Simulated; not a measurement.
Species: As2+. Configuration: [Ar] 3d10 4s2 4p1.

All-electron calculation, scalar-relativistic Kohn-Sham, PBE, spin-polarised, spherical densities, finite nucleus; open shells are filled with parallel spins first; Fermi nuclear charge, rms radius 4.0968 fm. Program: a radial shooting solver on a logarithmic mesh with Libxc functionals.

Energy parts (eV):
part                       energy
total                  -61492.500
kinetic                 62677.439
electron-nucleus      -147571.169
Hartree                 25661.351
exchange-correlation    -2260.121

Orbitals (lengths in bohr, moments of r in powers of bohr):
| orbital | occ. | eigenvalue (eV) | <r^2> | <1/r> | <r^4> |
|---|---|---|---|---|---|
| 1s up | 1 | -11741.05 | 0.002786 | 33.47 | 0.00001999 |
| 1s down | 1 | -11740.99 | 0.002786 | 33.47 | 0.00001999 |
| 2s up | 1 | -1508.171 | 0.04848 | 7.369 | 0.004070 |
| 2s down | 1 | -1508.150 | 0.04848 | 7.369 | 0.004070 |
| 2p up | 3 | -1325.125 | 0.03846 | 7.221 | 0.002972 |
| 2p down | 3 | -1325.079 | 0.03846 | 7.221 | 0.002972 |
| 3s up | 1 | -211.6576 | 0.4124 | 2.385 | 0.2731 |
| 3s down | 1 | -211.5867 | 0.4122 | 2.385 | 0.2726 |
| 3p up | 3 | -155.0342 | 0.4475 | 2.232 | 0.3450 |
| 3p down | 3 | -154.9506 | 0.4470 | 2.232 | 0.3436 |
| 3d up | 5 | -61.9674 | 0.5772 | 1.910 | 0.7713 |
| 3d down | 5 | -61.8300 | 0.5722 | 1.914 | 0.7518 |
| 4s up | 1 | -33.9631 | 3.717 | 0.7259 | 21.41 |
| 4s down | 1 | -32.8125 | 3.708 | 0.7299 | 21.46 |
| 4p up | 1 | -23.1957 | 5.235 | 0.6057 | 43.82 |
| 4p down | 0 | -22.0100 | 5.300 | 0.6047 | 45.30 |

The highest occupied level is 4p up at -23.196 eV. The density falls to 0.001 e/bohr^3 at r = 3.56 bohr. For comparison, the ionisation energy in NIST's Atomic Spectra Database is 28.35 eV (measured). In exact Kohn-Sham theory the highest level is minus the ionisation energy, but local and semilocal functionals leave it too shallow, through self-interaction and a potential that decays too fast; potentials with the right tail come closer. The electron density at the nucleus is 3.601e+04 e/bohr^3 (large components only). Spin moment in Bohr magnetons: 1. The spin density at the nucleus is -0.5489 e/bohr^3 (1s -0.0977, 2s 0.0418, 3s -0.0004, 4s -0.4926). Summed over all electrons, <r^2> = 22.25 bohr^2, which gives a Langevin (diamagnetic) susceptibility term of -17.6 x 10^-6 cm^3/mol.

Timing: the run behind this took 0.23 s on one thread (processor not recorded).
